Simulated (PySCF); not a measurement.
**Working out the excitation energy of Rn⁺**

Rn⁺ [Xe] 4f14 5d10 6s2 6p5 (2P) → Rn⁺ [Xe] 4f14 5d10 6s2 6p4 6d1 (high-spin determinant). Calculation: PySCF 2.14, in aug-cc-pVTZ-PP with ECP60MDF; a scalar-relativistic core potential. Frozen: 5s2 5p6 5d10. Energies in hartree (1 hartree = 27.21139 eV):

```tsv
part	Rn⁺ (lower)	Rn⁺ (upper)
UHF	-287.147024	-286.748009
CCSD correlation	-0.117134	-0.102825
(T)	-0.003039	-0.003700
```

Problem. What does Hartree-Fock give?

Solution. (-286.748009) − (-287.147024) = 0.399015 hartree = 10.858 eV.

Problem. What do CCSD and CCSD(T) give?

Solution. The CCSD correlation energies differ by 0.014309 hartree = 0.389 eV and the triples by -0.000661 hartree = -0.018 eV, so CCSD gives 11.247 eV and CCSD(T) 11.229 eV.

One determinant can mix LS terms or lose the atom's symmetry, so its energy needn't be that of a pure term.
